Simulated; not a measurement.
## Si29H35(OH)1 nanodot, groups spread as far apart as possible (charge 0, multiplicity 1)

The numbers are results of PBE0-D3(BJ)/def2-SVP // PBE-D3(BJ)/def2-SVP, not measurements.

```yaml
HOMO: -7.04 eV
dipole_moment: 0.89 D
LUMO: -1.86 eV
HOMO–LUMO gap: 5.18 eV
vertical ionisation energy (Delta-SCF): 7.97 eV
vertical electron affinity (Delta-SCF): 0.99 eV
total_energy: -8486.5509 Ha
```

```xyz
66

Si     0.0729     0.0665    -0.0366
Si    -1.2800    -1.3009     1.3115
Si    -1.2937     1.4183    -1.3908
Si     1.4216    -1.3048    -1.3884
Si     1.4272     1.4188     1.3296
Si    -2.6460    -2.7056    -0.0109
Si    -2.6682     0.0485    -2.7306
Si    -2.6581     0.0527     2.6654
Si    -2.6465     2.7883    -0.0282
Si     0.0471    -2.6614    -2.7427
Si     0.0637    -2.6503     2.7018
Si     0.0658     2.7718    -2.7624
Si     0.0574     2.7631     2.7017
Si     2.7727    -2.6739    -0.0225
Si     2.7881     0.0545    -2.7478
Si     2.7940     0.0537     2.6834
Si     2.7791     2.7871    -0.0356
Si    -4.0099    -1.4338    -1.4706
Si    -4.0160     1.5359     1.4290
Si    -1.4021    -4.0487    -1.4936
Si    -1.4194    -1.4089    -4.1013
Si    -1.4189     1.5062     4.0500
Si    -1.3986     4.1373     1.4526
Si     1.5218    -4.0244     1.4557
Si     1.5429    -1.4047     4.0540
Si     1.5389     1.5179    -4.1145
Si     1.5255     4.1390    -1.5092
Si     4.1455    -1.4213     1.4316
Si     4.1412     1.5303    -1.4972
H     -3.5491     0.9289    -3.5876
H     -3.5321    -0.8449     3.5167
H     -3.5077     3.6596    -0.9137
H      0.9285    -3.5277    -3.6134
H     -0.8333    -3.5028     3.5693
H     -0.8198     3.6339    -3.6327
H      0.9389     3.6210     3.5806
H      3.6309    -3.5459    -0.9104
H      3.6597    -0.8296    -3.6102
H      3.6650     0.9416     3.5427
H      3.6453     3.6584     0.8451
H     -4.6511    -2.3893    -2.4504
H     -5.1195    -0.7189    -0.7466
H     -5.1362     0.8353     0.7105
H     -4.6317     2.5019     2.4142
H     -2.3717    -4.6688    -2.4719
H     -0.6665    -5.1586    -0.7956
H     -2.3909    -2.3808    -4.7290
H     -0.7030    -0.6877    -5.2092
H     -2.3932     2.4783     4.6731
H     -0.7135     0.7806     5.1620
H     -2.3761     4.7581     2.4230
H     -0.6747     5.2520     0.7492
H      0.8020    -5.1391     0.7490
H      2.5006    -4.6438     2.4257
H      0.8413    -0.6818     5.1708
H      2.5168    -2.3793     4.6742
H      0.8305     0.8027    -5.2315
H      2.5136     2.4928    -4.7329
H      0.8052     5.2527    -0.8004
H      2.5006     4.7622    -2.4806
H      4.7689    -2.3912     2.4080
H      5.2586    -0.7141     0.7089
H      5.2572     0.8237    -0.7785
H      4.7613     2.5012    -2.4749
O     -3.5337    -3.7487     0.9979
H     -4.0708    -3.2825     1.6648
```
Charge 0, spin multiplicity 1.
